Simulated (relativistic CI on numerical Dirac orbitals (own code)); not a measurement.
# Inner-shell lines of Pa LXXVII

Method of calculation: Dirac-Coulomb-Breit CI, KLI orbitals optimised for each configuration, model QED (radiative potential, 1s self-energy scaled to tabulated hydrogen-like ionisation energies), valence Slater integrals scaled by 0.9 (own radial code, finite nucleus).

CI space (outside the closed core 1s2 2s2): 2p6 3s2 3p3, 2p5 3s2 3p3 3d, 2p5 3s2 3p3 4s, 2p5 3s2 3p3 4d, 2p6 3s 3p4, 2p5 3s 3p4 4s. Levels of other configurations are missing.

The table holds the strongest lines. The upper levels have an inner-shell vacancy. Auger decay, open to those above the ionisation limit, is not computed, and radiative decays to configurations outside the model are missing too. Absolute energies can be off by a few tenths of a per cent, and at this charge the scaling can make term splittings too narrow, so close lines can change order. LS names give the leading component, which can be well under half, for lower levels too. Brackets number the levels in order of energy.

| E (eV) | Upper | Lower | A (s⁻¹) | gA (s⁻¹) |
| --- | --- | --- | --- | --- |
| 14042.7 | 2p5 3s2 3p3 3d 2F_7/2 [93] | 2p6 3s2 3p3 2D°_5/2 [3] | 1.07e+15 | 8.55e+15 |
| 14045.7 | 2p5 3s2 3p3 3d 2D_5/2 [35] | 2p6 3s2 3p3 2P°_3/2 [1] | 1.84e+15 | 1.10e+16 |
| 14049.7 | 2p5 3s2 3p3 3d 4P_5/2 [90] | 2p6 3s2 3p3 4S°_3/2 [2] | 2.58e+15 | 1.55e+16 |
| 14065.6 | 2p5 3s2 3p3 3d 2D_5/2 [139] | 2p6 3s2 3p3 2P°_3/2 [8] | 3.92e+15 | 2.35e+16 |
| 14066.6 | 2p5 3s2 3p3 3d 2D_5/2 [37] | 2p6 3s2 3p3 2P°_3/2 [1] | 3.70e+15 | 2.22e+16 |
| 14068.6 | 2p5 3s2 3p3 3d 2F_7/2 [104] | 2p6 3s2 3p3 2D°_5/2 [3] | 2.63e+15 | 2.10e+16 |
| 14071.1 | 2p5 3s2 3p3 3d 2P_3/2 [38] | 2p6 3s2 3p3 2P°_3/2 [1] | 5.96e+15 | 2.38e+16 |
| 14071.7 | 2p5 3s2 3p3 3d 2P_1/2 [112] | 2p6 3s2 3p3 2P°_1/2 [4] | 6.02e+15 | 1.20e+16 |
| 14073.7 | 2p5 3s2 3p3 3d 4P_5/2 [102] | 2p6 3s2 3p3 4S°_3/2 [2] | 1.74e+15 | 1.05e+16 |
| 14075.4 | 2p5 3s2 3p3 3d 2P_1/2 [39] | 2p6 3s2 3p3 2P°_3/2 [1] | 5.72e+15 | 1.14e+16 |
| 14076.2 | 2p5 3s2 3p3 3d 2D_3/2 [113] | 2p6 3s2 3p3 2P°_1/2 [4] | 5.65e+15 | 2.26e+16 |
| 14080.3 | 2p5 3s2 3p3 3d 2D_5/2 [108] | 2p6 3s2 3p3 2D°_5/2 [3] | 5.20e+15 | 3.12e+16 |
| 14082.7 | 2p5 3s2 3p3 3d 4P_3/2 [105] | 2p6 3s2 3p3 4S°_3/2 [2] | 5.04e+15 | 2.02e+16 |
| 14083.3 | 2p5 3s2 3p3 3d 2P_3/2 [110] | 2p6 3s2 3p3 2D°_5/2 [3] | 5.16e+15 | 2.06e+16 |
| 14084.8 | 2p5 3s2 3p3 3d 2P_3/2 [140] | 2p6 3s2 3p3 2P°_3/2 [8] | 5.78e+15 | 2.31e+16 |
| 14087.1 | 2p5 3s2 3p3 3d 4P_1/2 [106] | 2p6 3s2 3p3 4S°_3/2 [2] | 5.63e+15 | 1.13e+16 |
| 14097.0 | 2p5 3s2 3p3 3d 2P_1/2 [143] | 2p6 3s2 3p3 2P°_3/2 [8] | 4.95e+15 | 9.90e+15 |
| 14102.8 | 2p5 3s2 3p3 3d 2D_5/2 [144] | 2p6 3s2 3p3 2P°_3/2 [8] | 2.13e+15 | 1.28e+16 |
| 14104.9 | 2p5 3s2 3p3 3d 2F_7/2 [115] | 2p6 3s2 3p3 2D°_5/2 [3] | 1.67e+15 | 1.33e+16 |
| 17485.7 | 2p5 3s2 3p3 3d 2F_7/2 [203] | 2p6 3s2 3p3 2D°_5/2 [3] | 3.03e+15 | 2.43e+16 |
| 17487.9 | 2p5 3s2 3p3 3d 2D_3/2 [149] | 2p6 3s2 3p3 2P°_3/2 [1] | 3.79e+15 | 1.52e+16 |
| 17489.4 | 2p5 3s2 3p3 3d 4P_3/2 [201] | 2p6 3s2 3p3 4S°_3/2 [2] | 3.22e+15 | 1.29e+16 |
| 17493.1 | 2p5 3s2 3p3 3d 2D_5/2 [150] | 2p6 3s2 3p3 2P°_3/2 [1] | 4.01e+15 | 2.40e+16 |
| 17493.8 | 2p5 3s2 3p3 3d 2F_5/2 [202] | 2p6 3s2 3p3 4S°_3/2 [2] | 1.93e+15 | 1.16e+16 |
| 17495.0 | 2p5 3s2 3p3 3d 4P_1/2 [151] | 2p6 3s2 3p3 2P°_3/2 [1] | 4.08e+15 | 8.15e+15 |
| 17505.6 | 2p5 3s2 3p3 3d 4P_1/2 [355] | 2p6 3s2 3p3 2P°_3/2 [8] | 3.81e+15 | 7.63e+15 |
| 17506.6 | 2p5 3s2 3p3 3d 2D_5/2 [205] | 2p6 3s2 3p3 2D°_5/2 [3] | 2.14e+15 | 1.29e+16 |
| 17513.5 | 2p5 3s2 3p3 3d 2D_5/2 [356] | 2p6 3s2 3p3 2P°_3/2 [8] | 4.04e+15 | 2.42e+16 |
| 17516.5 | 2p5 3s2 3p3 3d 2D_3/2 [357] | 2p6 3s2 3p3 2P°_3/2 [8] | 3.97e+15 | 1.59e+16 |
| 17520.1 | 2p5 3s2 3p3 3d 2D_5/2 [205] | 2p6 3s2 3p3 4S°_3/2 [2] | 1.77e+15 | 1.06e+16 |
| 17533.2 | 2p5 3s2 3p3 3d 2F_7/2 [211] | 2p6 3s2 3p3 2D°_5/2 [3] | 1.01e+15 | 8.06e+15 |
| 18268.5 | 2p5 3s2 3p3 4d 2F_7/2 [332] | 2p6 3s2 3p3 2D°_5/2 [3] | 1.19e+15 | 9.51e+15 |
| 18273.6 | 2p5 3s2 3p3 4d 2D_5/2 [333] | 2p6 3s2 3p3 2D°_5/2 [3] | 1.76e+15 | 1.06e+16 |
| 18276.0 | 2p5 3s2 3p3 4d 2P_3/2 [334] | 2p6 3s2 3p3 2D°_5/2 [3] | 2.16e+15 | 8.64e+15 |
| 21852.4 | 2p5 3s2 3p3 4d 2D_5/2 [439] | 2p6 3s2 3p3 2P°_3/2 [1] | 1.48e+15 | 8.87e+15 |

The calculation behind this needed 0.93 s of wall time on one thread (processor not recorded).
